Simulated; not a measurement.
Results of a calculation; reference values are marked as such.
All-electron atom: Au0.5+ in [Xe] 4f14 5d8.5 6s1 6p1 (fractional occupations, a model configuration). Level of theory: scalar-relativistic Kohn-Sham, PBE, spin-unpolarised, spherical densities, finite nucleus; Fermi nuclear charge, rms radius 5.4371 fm (a radial shooting solver on a logarithmic mesh with Libxc functionals).

Radial electron density D(r) = 4 pi r^2 rho(r):

```
   r/bohr * D(r) (the largest magnitude, 144, reaches the edge; | marks zero)
 0.002606 |              *
  0.00356 |                    *
 0.004864 |                           *
 0.006645 |                                   *
 0.009078 |                                        *
   0.0125 |                                        *
  0.01708 |                                      *
  0.02333 |                                    *
  0.03188 |                                          *
  0.04355 |                                                     *
  0.05949 |                                                      *
  0.08128 |                                             *
    0.111 |                                              *
   0.1517 |                                                   *
   0.2089 |                                    *
   0.2854 |                            *
   0.3899 |                                 *
   0.5327 |                     *
   0.7277 |          *
   0.9941 |       *
    1.358 |   *
    1.855 | *
    2.535 |*
    3.491 *
    4.769 *
    6.515 *
    8.901 *
    12.16 *
```

D(r) has 4 maxima, at r = 0.0113, 0.0519, 0.145, 0.375 bohr, and minima at 0.0217, 0.0931, 0.266 bohr, inside which lie 1.88, 11.02, 29.97 electrons.

Timing: the calculation behind this took 0.12 s of wall time on one thread (processor not recorded).
